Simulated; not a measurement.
Effect of the nuclear size on neutral bohrium, [Rn] 5f14 6d5 7s2. All-electron calculation, Dirac Kohn-Sham, LDA (Slater exchange, Perdew-Wang correlation), spin-unpolarised, spherical densities, finite nucleus; open shells fill j = l - 1/2 first; Fermi nuclear charge, rms radius 5.97 fm. Program: a radial shooting solver on a logarithmic mesh with Libxc functionals. The rms radius is varied about that value; shifts are against it.

| rms radius (fm) | total energy shift (eV) | density at nucleus (e/bohr^3) | 1s1/2 shift (meV) | 2s1/2 shift (meV) | 6s1/2 shift (meV) | 6p1/2 shift (meV) | 7s1/2 shift (meV) | 6d5/2 shift (meV) | 7p1/2 (empty) shift (meV) |
|---|---|---|---|---|---|---|---|---|---|
| 5.2386 | -372 | 2.488e+07 | -136000 | -27200 | -115 | -8.99 | -9.75 | 4.78 | 1.16 |
| 5.6209 | -179 | 2.348e+07 | -65500 | -13100 | -55.5 | -4.35 | -4.70 | 2.31 | 0.561 |
| 5.9733 | 0 | 2.234e+07 | 0.000 | 0.000 | 0.000 | 0.000 | 0.000 | 0.000 | 0.000 |
| 6.3377 | 188 | 2.128e+07 | 68500 | 13700 | 58.0 | 4.58 | 4.91 | -2.41 | -0.586 |
| 7.1321 | 603 | 1.93e+07 | 220000 | 44100 | 186 | 14.8 | 15.8 | -7.76 | -1.88 |

Slopes of the eigenvalues against <r^2> in GHz/fm^2, as finite differences over the two radii next to the reference (eigenvalue slopes, not the field-shift constants of lines): 1s1/2 3780000, 2s1/2 757000, 6s1/2 3200, 6p1/2 252, 7s1/2 271, 6d5/2 -133, 7p1/2 (empty) -32.4.

Timing: 5 timed runs behind this took 0.23 s of wall time each, on one thread (processor not recorded).
